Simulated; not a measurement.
Effect of the nuclear size on the curium ion Cm+, [Rn] 5f7 7s2. Method: Dirac Kohn-Sham, BLYP, spin-unpolarised, spherical densities, finite nucleus; open shells are shared between the two j in proportion to 2j + 1; Fermi nuclear charge, rms radius 5.8153 fm; computed with a radial shooting solver on a logarithmic mesh with Libxc functionals. The rms radius is varied about that value; shifts are against it.

| rms radius (fm) | total energy shift (eV) | density at nucleus (e/bohr^3) | 1s1/2 shift (meV) | 2s1/2 shift (meV) | 5p1/2 shift (meV) | 6s1/2 shift (meV) | 6p1/2 shift (meV) | 7s1/2 shift (meV) | 7p1/2 (empty) shift (meV) |
|---|---|---|---|---|---|---|---|---|---|
| 4.9314 | -152 | 9.619e+06 | -58200 | -10300 | -9.38 | -32.7 | 1.02 | -2.93 | 0.998 |
| 5.4257 | -68.3 | 9.06e+06 | -26100 | -4600 | -4.22 | -14.7 | 0.455 | -1.31 | 0.447 |
| 5.8153 | 0 | 8.674e+06 | 0.000 | 0.000 | 0.000 | 0.000 | 0.000 | 0.000 | 0.000 |
| 6.3619 | 98.8 | 8.198e+06 | 37800 | 6640 | 6.14 | 21.2 | -0.651 | 1.90 | -0.646 |
| 6.4666 | 118 | 8.115e+06 | 45100 | 7940 | 7.35 | 25.3 | -0.777 | 2.27 | -0.772 |

Slopes of the eigenvalues against <r^2> in GHz/fm^2, as finite differences over the two radii next to the reference (eigenvalue slopes, not the field-shift constants of lines): 1s1/2 1400000, 2s1/2 246000, 5p1/2 227, 6s1/2 786, 6p1/2 -24.2, 7s1/2 70.4, 7p1/2 (empty) -23.9.

Cost: 5 timed runs behind this took 0.17 s of wall time each, on one thread (processor not recorded).
